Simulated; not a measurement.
Reaction: C3H6O (SMILES C[C@@H]1OC1) → C3H6O (SMILES C=CCO)
Each species at its own B3LYP-D3(BJ)/def2-TZVP minimum, one conformer.

Total energies in hartree. Radicals and triplets start from unrestricted determinants; spin-orbit coupling is neglected. Cores are frozen in correlated methods. No relativity.

```csv
species,HF/cc-pVTZ,CCSD(T)/cc-pVTZ,HF/cc-pVQZ,CCSD(T)/cc-pVQZ,CCSD(T)/cc-pVDZ,CCSDT(Q)/cc-pVDZ
1: C3H6O (SMILES C[C@H]1CO1),-191.98105,-192.79077,-191.99461,-192.84964,-192.58637,-192.58859
2: C3H6O (SMILES C=CCO),-191.99761,-192.80225,-192.01169,-192.86203,-192.59676,-192.59913
```

Problem. Work out the isomerisation energy (enthalpy at 298 K, B3LYP-D3(BJ) rigid-rotor harmonic-oscillator terms) in kcal/mol: take Hartree-Fock from cc-pVQZ, extrapolate the CCSD(T) correlation energy as X^-3 (X = 3, 4), and add CCSDT(Q) - CCSD(T) in cc-pVDZ. The further terms named in the bracket sum to +0.00027 hartree. 1 hartree = 627.51 kcal/mol.

Solution. 
Species 1: correlation (64·(-0.85503) - 27·(-0.80972))/37 = -0.88809; step -0.00222; E1 = -191.99461 + (-0.88809) + (-0.00222) = -192.88492
Species 2: correlation (64·(-0.85034) - 27·(-0.80464))/37 = -0.88369; step -0.00237; E2 = -192.01169 + (-0.88369) + (-0.00237) = -192.89775
-1·E1 +1·E2 +0.00027 = -0.01256 hartree = -7.9 kcal/mol.
